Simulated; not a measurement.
Ca II, configuration [Ar] 4p1 (not the ground configuration). Calculated with a radial shooting solver on a logarithmic mesh with Libxc functionals: scalar-relativistic Kohn-Sham, LDA (Slater exchange, Perdew-Wang correlation), spin-polarised, spherical densities, finite nucleus; open shells are filled with parallel spins first; Fermi nuclear charge, rms radius 3.4776 fm.

Radial electron density D(r) = 4 pi r^2 rho(r):

r (bohr),D(r) (e/bohr),spin D(r)
0.008639,3.666,-0.0000120
0.01143,5.708,-0.0000145
0.015,8.480,-0.0000101
0.01969,12.06,0.0000169
0.02606,16.31,0.000111
0.0342,20.30,0.000362
0.04489,22.99,0.000966
0.0594,23.25,0.00233
0.07796,20.94,0.00488
0.1023,17.95,0.00902
0.1354,17.40,0.0144
0.1777,20.61,0.0182
0.2333,24.25,0.0163
0.3087,22.74,0.00691
0.4051,15.27,-0.000286
0.5318,7.948,0.0107
0.7036,6.170,0.0410
0.9236,7.597,0.0543
1.212,6.908,0.0245
1.591,3.865,-0.00198
2.105,1.293,0.0595
2.763,0.4202,0.198
3.627,0.3120,0.292
4.799,0.2287,0.228
6.3,0.08847,0.0885
8.269,0.01478,0.0148
10.94,0.0008053,0.000805

D(r) has 3 maxima, at r = 0.0531, 0.255, 1.00 bohr, and minima at 0.123, 0.665 bohr, inside which lie 2.15, 10.38 electrons.

Cost: the calculation behind this took 0.13 s (wall time) on one thread (processor not recorded).
